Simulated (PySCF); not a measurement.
Isomers of C4H14N2SSi2, mass 178.042 u with the commonest isotopes. Computed with PBE0/pcSseg-1 in PySCF (dipole) on a GFN2-xTB geometry, gas phase. One conformer each, none proved a minimum here; rigid rotors.

Question: Order these by rotational constant A, largest first.
A. `[CH3:1][NH:2][Si@@H:3]1[CH2:4][CH2:5][NH:6][Si@H:7]1[S:8][CH3:9]` with C1–N2–Si3–C4 171°, N6–Si7–S8–C9 -62°, N2–Si3–C4–C5 -89°, Si3–C4–C5–N6 -43°, C4–C5–N6–Si7 51°, C5–N6–Si7–S8 -151°
B. `[CH3:1][NH:2][Si@@H:3]1[CH2:4][CH2:5][CH2:6][Si@@H:7]([SH:8])[NH:9]1` with C1–N2–Si3–C4 -61°, C6–Si7–S8–H 168°, N2–Si3–C4–C5 -160°, Si3–C4–C5–C6 68°, C4–C5–C6–Si7 -66°, C5–C6–Si7–S8 -77°
C. `[CH3:1][NH:2][Si@@H:3]1[CH2:4][CH2:5][Si@@H:6]([SH:7])[NH:8][CH2:9]1` with C1–N2–Si3–C4 176°, C5–Si6–S7–H 52°, N2–Si3–C4–C5 -166°, Si3–C4–C5–Si6 60°, C4–C5–Si6–S7 -175°, C5–Si6–N8–C9 53°

Answer: C (2562 MHz), B (1822 MHz), A (1453 MHz).

Question: Order these by out-of-plane moment Σ m c² = (Ia + Ib − Ic)/2, smallest first.
A. `[CH3:1][NH:2][Si@@H:3]1[CH2:4][CH2:5][CH2:6][Si@@H:7]([SH:8])[NH:9]1` with C1–N2–Si3–C4 -61°, C6–Si7–S8–H 168°, N2–Si3–C4–C5 -160°, Si3–C4–C5–C6 68°, C4–C5–C6–Si7 -66°, C5–C6–Si7–S8 -77°
B. `[CH3:1][NH:2][Si@@H:3]1[CH2:4][CH2:5][NH:6][Si@H:7]1[S:8][CH3:9]` with C1–N2–Si3–C4 171°, N6–Si7–S8–C9 -62°, N2–Si3–C4–C5 -89°, Si3–C4–C5–N6 -43°, C4–C5–N6–Si7 51°, C5–N6–Si7–S8 -151°
C. `[CH3:1][NH:2][Si@@H:3]1[CH2:4][CH2:5][Si@@H:6]([SH:7])[NH:8][CH2:9]1` with C1–N2–Si3–C4 176°, C5–Si6–S7–H 52°, N2–Si3–C4–C5 -166°, Si3–C4–C5–Si6 60°, C4–C5–Si6–S7 -175°, C5–Si6–N8–C9 53°

Answer: C (33.71 u·Å²), B (72.10 u·Å²), A (73.66 u·Å²).

Question: Order these by dipole moment, largest first.
A. `[CH3:1][NH:2][Si@@H:3]1[CH2:4][CH2:5][CH2:6][Si@@H:7]([SH:8])[NH:9]1` with C1–N2–Si3–C4 -61°, C6–Si7–S8–H 168°, N2–Si3–C4–C5 -160°, Si3–C4–C5–C6 68°, C4–C5–C6–Si7 -66°, C5–C6–Si7–S8 -77°
B. `[CH3:1][NH:2][Si@@H:3]1[CH2:4][CH2:5][NH:6][Si@H:7]1[S:8][CH3:9]` with C1–N2–Si3–C4 171°, N6–Si7–S8–C9 -62°, N2–Si3–C4–C5 -89°, Si3–C4–C5–N6 -43°, C4–C5–N6–Si7 51°, C5–N6–Si7–S8 -151°
C. `[CH3:1][NH:2][Si@@H:3]1[CH2:4][CH2:5][Si@@H:6]([SH:7])[NH:8][CH2:9]1` with C1–N2–Si3–C4 176°, C5–Si6–S7–H 52°, N2–Si3–C4–C5 -166°, Si3–C4–C5–Si6 60°, C4–C5–Si6–S7 -175°, C5–Si6–N8–C9 53°

Answer: C (3.51 D), A (2.83 D), B (2.60 D).

```csv
SMILES,point group,Ia (u·Å²),Ib (u·Å²),Ic (u·Å²),κ,μa (D),μb (D),μc (D)
CN[Si@@H]1CCC[Si@@H](S)N1,C1,277.35,877.78,1007.80,-0.89,2.58,0.83,0.82
CN[Si@@H]1CC[Si@@H](S)NC1,C1,197.23,1056.76,1186.58,-0.95,3.48,0.07,0.44
CN[Si@@H]1CCN[Si@H]1SC,C1,347.89,786.66,990.35,-0.72,1.65,1.22,1.60
```

Cost: 3 timed runs behind this (PBE0/pcSseg-1 NMR shielding; inputs of 23 atoms) needed 1.7 to 2.5 min of wall time each, on one thread of Arm Neoverse N1 or Intel Xeon at 2.5 GHz. The hosts were shared with other jobs.
